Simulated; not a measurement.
Tb0.5+, configuration [Xe] 4f9.5 6s1 (fractional occupations, a model configuration).

Calculated with a radial shooting solver on a logarithmic mesh with Libxc functionals: Dirac Kohn-Sham, LDA (Slater exchange, Perdew-Wang correlation), spin-unpolarised, spherical densities, point nucleus; open shells are shared between the two j in proportion to 2j + 1.

Energy parts (eV):
total: -318672.88
kinetic: 348483.03
electron-nucleus: -784754.44
Hartree: 124388.37
exchange-correlation: -6789.84

Orbitals (lengths in bohr, moments of r in powers of bohr; <r^-3> diverges for s and p1/2; r(max) is where P^2 peaks; r(90%) holds 90 % of the orbital's charge):
\begin{tabular}{lrrrrrrr}
orbital & occ. & eigenvalue (eV) & r(max) & r(90%) & <r^-3> & <r^4> & small-component weight \\ \hline
1s1/2 & 2 & -51757.45 & 0.01365 & 0.0389 & - & 1.066e-06 & 5.87e-02 \\
2s1/2 & 2 & -8576.056 & 0.07772 & 0.142 & - & 0.0001678 & 1.30e-02 \\
2p1/2 & 2 & -8152.567 & 0.05860 & 0.125 & - & 0.0001035 & 1.31e-02 \\
2p3/2 & 4 & -7406.800 & 0.06453 & 0.134 & 10440 & 0.0001371 & 1.21e-02 \\
3s1/2 & 2 & -1900.982 & 0.2202 & 0.351 & - & 0.006492 & 4.13e-03 \\
3p1/2 & 2 & -1716.519 & 0.2074 & 0.344 & - & 0.005876 & 4.08e-03 \\
3p3/2 & 4 & -1562.619 & 0.2199 & 0.362 & 2227 & 0.007254 & 3.80e-03 \\
3d3/2 & 4 & -1243.836 & 0.1742 & 0.334 & 375.9 & 0.005205 & 3.69e-03 \\
3d5/2 & 6 & -1210.224 & 0.1777 & 0.340 & 332.8 & 0.005555 & 3.61e-03 \\
4s1/2 & 2 & -375.5110 & 0.5052 & 0.779 & - & 0.1606 & 1.32e-03 \\
4p1/2 & 2 & -303.2876 & 0.5088 & 0.806 & - & 0.1823 & 1.24e-03 \\
4p3/2 & 4 & -268.8810 & 0.5357 & 0.850 & 498.1 & 0.2259 & 1.14e-03 \\
4d3/2 & 4 & -149.7984 & 0.5421 & 0.932 & 71.28 & 0.3244 & 9.70e-04 \\
4d5/2 & 6 & -143.5924 & 0.5509 & 0.948 & 62.12 & 0.3481 & 9.43e-04 \\
4f5/2 & 4.07143 & -3.6423 & 0.5538 & 1.68 & 8.156 & 8.570 & 5.20e-04 \\
4f7/2 & 5.42857 & -2.8861 & 0.5593 & 1.76 & 7.755 & 12.16 & 5.04e-04 \\
5s1/2 & 2 & -48.2106 & 1.185 & 1.94 & - & 6.114 & 2.68e-04 \\
5p1/2 & 2 & -28.9773 & 1.299 & 2.25 & - & 11.09 & 2.06e-04 \\
5p3/2 & 4 & -24.6871 & 1.385 & 2.42 & 60.64 & 14.93 & 1.80e-04 \\
6s1/2 & 1 & -5.7433 & 3.454 & 5.96 & - & 533.9 & 2.81e-05 \\
\end{tabular}

The highest occupied level is 4f7/2 at -2.886 eV. Summed over all electrons, <r^2> = 61.79 bohr^2, which gives a Langevin (diamagnetic) susceptibility term of -48.9 x 10^-6 cm^3/mol.

Cost: the calculation behind this needed 0.28 s on one thread (processor not recorded).
